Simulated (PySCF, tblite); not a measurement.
Isomers of C4H9F3N2Si. Computed values, GFN2-xTB/tblite, gas phase, harmonic and unscaled. The method is semi-empirical: single wavenumbers can be off by several per cent or more. Modes of hydrogen on silicon can be 10 to 20 % off. One conformer each.

Electronic energies: PBE0/pcSseg-1 single points on the GFN2-xTB geometries (PySCF, gas phase).

| SMILES | electronic energy, lowest = 0 (kcal/mol) |
| --- | --- |
| CC/C(=N/[SiH2]N)C(F)(F)F | 0.0 |
| [H]/N=C/[C@@H](N[SiH3])C(F)(F)CF | 35.9 |
| FC[C@@H]1CN[Si@H](C(F)F)N1 | 6.9 |
| CC/C(=N\[SiH2]N)C(F)(F)F | 0.7 |
| N[SiH2]NC/C=C\C(F)(F)F | 4.3 |

Q: How do GFN2-xTB zero-point energies change the relative energies?

A: 
```csv
SMILES,ZPE (kcal/mol),of it from modes above 1550 cm⁻¹,electronic (kcal/mol),"with ZPE, lowest = 0 (kcal/mol)",lowest mode (cm⁻¹),rings
CC/C(=N/[SiH2]N)C(F)(F)F,82.3,40.6,0.0,0.0,25,0
CC/C(=N\[SiH2]N)C(F)(F)F,82.5,40.5,0.7,0.9,28,0
N[SiH2]NC/C=C\C(F)(F)F,82.6,41.0,4.3,4.6,8i,0
FC[C@@H]1CN[Si@H](C(F)F)N1,86.0,38.3,6.9,10.7,23,1
[H]/N=C/[C@@H](N[SiH3])C(F)(F)CF,80.6,38.7,35.9,34.3,33,0
```

The zero-point energies span 5.4 kcal/mol, from `[H]/N=C/[C@@H](N[SiH3])C(F)(F)CF` to `FC[C@@H]1CN[Si@H](C(F)F)N1`. Slightly imaginary modes are left out of the zero-point energy: `N[SiH2]NC/C=C\C(F)(F)F` 7.7i cm⁻¹. The order is unchanged.

Q: And how do the electronic energies of GFN2-xTB itself compare?

A: `CC/C(=N/[SiH2]N)C(F)(F)F` 4.8; `CC/C(=N\[SiH2]N)C(F)(F)F` 6.0; `N[SiH2]NC/C=C\C(F)(F)F` 14.2; `FC[C@@H]1CN[Si@H](C(F)F)N1` 0.0; `[H]/N=C/[C@@H](N[SiH3])C(F)(F)CF` 33.0 kcal/mol, lowest = 0. Against the energies above, taken from the same isomer `CC/C(=N/[SiH2]N)C(F)(F)F`, the largest difference is 11.7 kcal/mol.

Wall times with 19 atoms in the input: PBE0/pcSseg-1 NMR shielding in PySCF (5 runs), 44 to 83 s each. They ran on one thread of various Arm Neoverse and Intel Xeon processors. Each time covers all that its run computed. The hosts were shared with other jobs.
